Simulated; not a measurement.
A set of 12 reactions (group exchange), with CCSD(T)/CBS values in kJ/mol:

| reaction | ΔE |
| --- | --- |
| `[OH][GeH2][SH]` + SiH₄ → `[SiH3][GeH2][SH]` + H₂O | 13.5 |
| `FCCC[SiH3]` + `C[CH2][Al]([NH2])[OH]` → `[NH2][Al]([OH])[CH2][SiH3]` + `CCCCF` | -37.9 |
| `CCBS[SiH3]` + `F[SiH](F)F` → `F[Si](F)(F)[SiH3]` + `CCBS` | 61.5 |
| `CSC(C)N` + `C[NH][AlH][Cl]` → `C[NH][Al]([CH3])[Cl]` + `CSCN` | -33.2 |
| `O[SiH]([AlH2])S` + `CF` → `O[SiH]([AlH2])CF` + H₂S | 104.9 |
| `FC1([SiH3])BO1` + `O=[CH][GeH3]` → `O=[CH][GeH2][SiH3]` + `FC1BO1` | -34.9 |
| `N#CC=C=O` + `[SiH3]N[SiH3]` → `N#C[SiH2]N[SiH3]` + `C=C=O` | -68.0 |
| `C=CCB(Cl)Cl` + `[F][GeH3]` → `Cl[B](Cl)[GeH3]` + `C=CCF` | 150.5 |
| `C[CH2][GeH2][CH3]` + `[SiH3][GeH2][SH]` → `C[SiH2][GeH2][SH]` + `C[CH2][GeH3]` | -13.0 |
| `OBCBr` + CH₄ → `CCBO` + HBr | 6.4 |
| `FC(F)(F)O[SiH](Cl)Cl` + `C[O][Al]([F])[F]` → `[F][Al]([F])[O]CC(F)(F)F` + `O[SiH](Cl)Cl` | -51.2 |
| `BBCC` + `[OH][AlH][SH]` → `C[CH2][Al]([OH])[SH]` + `BB` | 5.2 |

Calculated with an electronic-structure code (gas phase, PBE0-D4/def2-TZVP geometries, no zero-point term in ΔE). CBS: MP2 limit from def2 TZ/QZ plus the TZ coupled-cluster correction, frozen cores. This one scheme is used for every species. DFT in def2-TZVPP. B3LYP here is the variant with VWN-RPA as its local correlation; programs differ in this. For Br, Ge outer-core shells are correlated without core-valence functions, which leaves a few kJ/mol of doubt a bond. Scalar relativity is left out up to krypton. One conformer a species, not always the lowest. Close contacts that the SMILES don't draw, and that count in the energies: S···Al 2.49 Å in `O[SiH]([AlH2])S`; F···Al 2.03 Å in `[F][Al]([F])[O]CC(F)(F)F`.

Question: Give the mean, mean absolute and largest difference (level minus CCSD(T)/CBS, kJ/mol) for: PBE0-D4, B3LYP-D4, ωB97M-V, B2PLYP, PBE, r2SCAN, MP2/def2-TZVPP, SCS-MP2/def2-TZVPP, CCSD/def2-TZVPP, MP2/def2-QZVPP, SCS-MP2/def2-QZVPP, HF/CBS(def2), MP2/CBS(def2), CCSD/CBS(def2). (Estimate.)

Answer: the program gave:
| level | mean | mean absolute | largest |
| --- | --- | --- | --- |
| PBE0-D4 | -0.8 | 5.9 | 12.8 |
| B3LYP-D4 | 1.1 | 4.4 | 11.7 |
| ωB97M-V | 1.1 | 2.6 | 7.0 |
| B2PLYP | 2.3 | 3.8 | 12.2 |
| PBE | -1.2 | 7.7 | -19.3 |
| r2SCAN | 0.8 | 4.6 | 10.5 |
| MP2/def2-TZVPP | 4.8 | 5.2 | 15.8 |
| SCS-MP2/def2-TZVPP | 5.0 | 5.2 | 16.1 |
| CCSD/def2-TZVPP | 1.0 | 3.0 | 8.0 |
| MP2/def2-QZVPP | 4.0 | 4.4 | 16.0 |
| SCS-MP2/def2-QZVPP | 4.4 | 4.4 | 13.8 |
| HF/CBS(def2) | 4.4 | 8.6 | 25.9 |
| MP2/CBS(def2) | 3.4 | 3.8 | 14.3 |
| CCSD/CBS(def2) | -0.4 | 1.2 | -5.1 |

The largest T1 diagnostic in the set is 0.017, for `N#CC=C=O` (customary mark 0.02).

CCSD(T)/CBS is a level of theory with its own doubt, and the functionals carry their triple-zeta basis error, so these figures describe this set and don't rank the functionals.

Wall-clock times of runs on species here (2 to 14 atoms): PBE0-D4/def2-TZVPP single point (47 runs), 0.2 to 13 s each on 2 to 4 threads, plus one NVIDIA H100 GPU for 3 of the runs; wB97M-V/def2-TZVPP single point (47 runs), 0.55 to 25 s each on 2 to 4 threads, plus one NVIDIA H100 GPU for 3 of the runs; MP2/def2-QZVPP single point (35 runs), 3.2 to 45 s each on 2 to 4 threads, plus one NVIDIA H100 GPU for 3 of the runs; PBE0-D4/def2-TZVP vibrational analysis (39 runs), 0.8 s to 4.3 min each on 2 to 4 threads, plus one NVIDIA H100 GPU for one of the runs. They ran on various AMD EPYC, Arm Neoverse and Intel Xeon processors (where recorded). Some hosts and some GPUs were shared with other jobs. The program was a development build.
